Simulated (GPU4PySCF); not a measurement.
Si(Me)(OEt)3 (C₇H₁₈O₃Si), SMILES C(C)O[Si](OCC)(C)OCC.

The structure is a stationary point at PBE-D3(BJ)/def2-TZVP. The isomer is the one that the SMILES or the coordinates give; other isomers of the formula were not compared. Other conformers were not sampled.

These are PBE-D3(BJ)/def2-TZVP run with GPU4PySCF values and carry that method's errors.

Frequencies are harmonic and unscaled.

```
mode  ν (cm⁻¹)  IR (km/mol)  moving atoms (share of kinetic energy)
----  --------  -----------  --------------------------------------
1           13          0.0                          C 64 %, H 32 %
2           21          0.1                  C 54 %, H 33 %, O 10 %
3           22          0.1                  C 49 %, H 40 %, O 11 %
4           45          1.0                          C 49 %, H 40 %
5           50          1.3                          C 47 %, H 47 %
6           66          2.4                          C 53 %, H 36 %
7           88          1.4                  C 37 %, O 33 %, H 30 %
8          110          2.7                  C 42 %, O 27 %, H 27 %
9          122          0.1                                  H 96 %
10         143          0.8                  O 48 %, C 28 %, H 24 %
11         205          0.5                  H 36 %, O 35 %, C 27 %
12         221          4.2                  C 36 %, H 32 %, O 31 %
13         243          1.6                          H 75 %, C 16 %
14         253          1.3                  H 75 %, C 13 %, O 11 %
15         257          1.4                   H 82 %, O 10 %, C 8 %
16         284          8.3                  C 42 %, O 33 %, H 25 %
17         305          6.6                  C 40 %, O 36 %, H 24 %
18         318         12.5                  O 45 %, C 30 %, H 25 %
19         384         19.8         C 37 %, O 23 %, Si 22 %, H 18 %
20         412          7.2         Si 27 %, C 27 %, O 23 %, H 23 %
21         430         11.6         O 30 %, Si 28 %, C 23 %, H 18 %
22         637          2.5                  O 42 %, C 35 %, H 20 %
23         723          1.4                  H 53 %, C 25 %, O 17 %
24         728          5.6                  H 50 %, O 23 %, C 21 %
25         773         88.2         Si 42 %, C 27 %, H 21 %, O 10 %
26         786          2.6                                  H 92 %
27         788          5.1                                  H 90 %
28         789          1.4                                  H 92 %
29         808         82.9          H 45 %, Si 24 %, C 22 %, O 9 %
30         823         79.3         H 42 %, Si 24 %, C 22 %, O 12 %
31         937         36.3                  H 36 %, C 35 %, O 23 %
32         952        105.5         C 32 %, H 31 %, O 24 %, Si 13 %
33         960        108.2         C 32 %, H 30 %, O 23 %, Si 15 %
34        1073        336.6                   O 44 %, C 43 %, H 8 %
35        1075        455.2                  C 47 %, O 39 %, H 11 %
36        1084         26.3                          C 55 %, H 37 %
37        1088         29.7                          C 53 %, H 41 %
38        1089         65.5                          C 52 %, H 40 %
39        1103        113.3                  O 45 %, C 40 %, H 14 %
40        1137         10.3                          H 61 %, C 35 %
41        1137          3.4                          H 61 %, C 36 %
42        1138          1.7                          H 61 %, C 35 %
43        1240         53.0                          H 77 %, C 22 %
44        1264          0.5                                  H 91 %
45        1267          0.4                                  H 91 %
46        1268          0.0                                  H 91 %
47        1344          1.4                          H 81 %, C 18 %
48        1345          1.2                          H 81 %, C 18 %
49        1345          1.1                          H 81 %, C 18 %
50        1363         17.3                          H 73 %, C 26 %
51        1366         25.8                          H 74 %, C 25 %
52        1367         25.0                          H 74 %, C 25 %
53        1405          2.7                                  H 96 %
54        1409          3.3                                  H 96 %
55        1430          6.7                                  H 97 %
56        1430          6.4                                  H 97 %
57        1430          6.7                                  H 97 %
58        1444          3.3                                  H 96 %
59        1446          1.1                                  H 96 %
60        1446          2.3                                  H 96 %
61        1466          2.9                                  H 92 %
62        1468          1.3                                  H 92 %
63        1469          0.7                                  H 92 %
64        2918         47.6                                  H 95 %
65        2922         50.7                                  H 94 %
66        2931         34.9                                  H 95 %
67        2948         30.8                          H 90 %, C 10 %
68        2969         15.6                           H 91 %, C 9 %
69        2969         26.5                           H 91 %, C 9 %
70        2974         22.7                                  H 97 %
71        2974         22.1                                  H 97 %
72        2975         15.6                                  H 97 %
73        2979          2.4                                  H 97 %
74        3048         23.0                           H 91 %, C 9 %
75        3049         25.0                           H 91 %, C 9 %
76        3049         25.3                           H 91 %, C 9 %
77        3053         26.2                           H 91 %, C 9 %
78        3053         24.2                           H 91 %, C 9 %
79        3054         28.7                           H 91 %, C 9 %
80        3057          9.2                           H 91 %, C 9 %
81        3064          6.6                           H 91 %, C 9 %
```
